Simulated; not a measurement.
Cost and result up the ladder for NbCl2Me3 (C3H9Cl2Nb) (15 atoms). Total charge 0; singlet. Geometry: r2SCAN-D4/def2-SVP.

```xyz
15

Nb    0.003   -0.011   -0.001
Cl    0.863   -2.170   -0.224
Cl   -0.856    2.150    0.220
C    -1.701   -0.784    1.044
H    -1.452   -0.714    2.120
H    -1.893   -1.838    0.792
H    -2.604   -0.183    0.851
C    -0.051    0.204   -2.133
H     0.162    1.240   -2.441
H    -1.086   -0.048   -2.436
H     0.645   -0.486   -2.635
C     1.753    0.577    1.089
H     2.474    0.940    0.332
H     2.202   -0.273    1.625
H     1.540    1.395    1.795
```

Hardware A = 2 threads of AMD EPYC 7R13 on a shared host; B = 2 threads of AMD EPYC 7R13 on a shared host and a share (18 GiB) of an NVIDIA H100 80GB HBM3. Times are rough, and most runs start from the orbitals of an earlier one. ωB97X-V/def2-TZVP serves as the yardstick here, not as an exact answer. Differences are given only for rows in sets of like size (and for xTB, whose basis is part of the method), since another set adds its own error. Binding counts from free atoms at the same level (Nb sextet, Cl doublet, C triplet, H doublet; other spins of the atoms weren't run), without zero-point energy or a counterpoise term.

In the def2 sets Nb takes a core potential; there is no spin–orbit coupling. B3LYP takes the VWN-RPA correlation. Correlated methods freeze 13 core orbitals; core or outer-core shells of Nb are correlated, in sets that lack core-valence functions. The rows differ in basis, and correlated rows in double-zeta sets carry the largest basis error.

Correlated methods converge slowly with the basis, most of all in double-zeta sets.

```json
{"level": "PBE-D4/def2-SVP [A]", "functions": "154", "wall time": "3.2 s", "binding energy per atom (eV)": "3.93", "difference from ωB97X-V/def2-TZVP (eV)": "–", "remarks": "–"}
{"level": "PBE0-D4/def2-SVP [A]", "functions": "154", "wall time": "4.2 s", "binding energy per atom (eV)": "3.84", "difference from ωB97X-V/def2-TZVP (eV)": "–", "remarks": "–"}
{"level": "PBE0-D4/def2-TZVPD [B]", "functions": "324", "wall time": "4.8 s", "binding energy per atom (eV)": "3.81", "difference from ωB97X-V/def2-TZVP (eV)": "-0.02", "remarks": "–"}
{"level": "PBE-D4/def2-TZVP [A]", "functions": "261", "wall time": "5.5 s", "binding energy per atom (eV)": "3.90", "difference from ωB97X-V/def2-TZVP (eV)": "0.07", "remarks": "–"}
{"level": "PBE-D4/def2-TZVPD [B]", "functions": "324", "wall time": "6 s", "binding energy per atom (eV)": "3.90", "difference from ωB97X-V/def2-TZVP (eV)": "0.06", "remarks": "–"}
{"level": "B3LYP-D4/def2-TZVPD [B]", "functions": "324", "wall time": "7.5 s", "binding energy per atom (eV)": "3.82", "difference from ωB97X-V/def2-TZVP (eV)": "-0.01", "remarks": "–"}
{"level": "CCSD(T)/def2-SVP [B]", "functions": "154", "wall time": "8 s", "binding energy per atom (eV)": "3.66", "difference from ωB97X-V/def2-TZVP (eV)": "–", "remarks": "test for broken spin undecided"}
{"level": "PBE0-D4/def2-TZVP [A]", "functions": "261", "wall time": "9 s", "binding energy per atom (eV)": "3.81", "difference from ωB97X-V/def2-TZVP (eV)": "-0.02", "remarks": "–"}
{"level": "MP2/def2-TZVP [A]", "functions": "261", "wall time": "9 s", "binding energy per atom (eV)": "3.76", "difference from ωB97X-V/def2-TZVP (eV)": "-0.07", "remarks": "–"}
{"level": "BHLYP-D4/def2-TZVP [A]", "functions": "261", "wall time": "9.5 s", "binding energy per atom (eV)": "3.70", "difference from ωB97X-V/def2-TZVP (eV)": "-0.13", "remarks": "–"}
{"level": "r2SCAN-D4/def2-TZVP [A]", "functions": "261", "wall time": "11 s", "binding energy per atom (eV)": "3.84", "difference from ωB97X-V/def2-TZVP (eV)": "0.00", "remarks": "–"}
{"level": "B3LYP-D4/def2-TZVP (with forces) [A]", "functions": "261", "wall time": "13 s", "binding energy per atom (eV)": "3.82", "difference from ωB97X-V/def2-TZVP (eV)": "-0.01", "remarks": "–"}
{"level": "ωB97X-V/def2-TZVP [A]", "functions": "261", "wall time": "21 s", "binding energy per atom (eV)": "3.83", "difference from ωB97X-V/def2-TZVP (eV)": "0.00", "remarks": "–"}
```
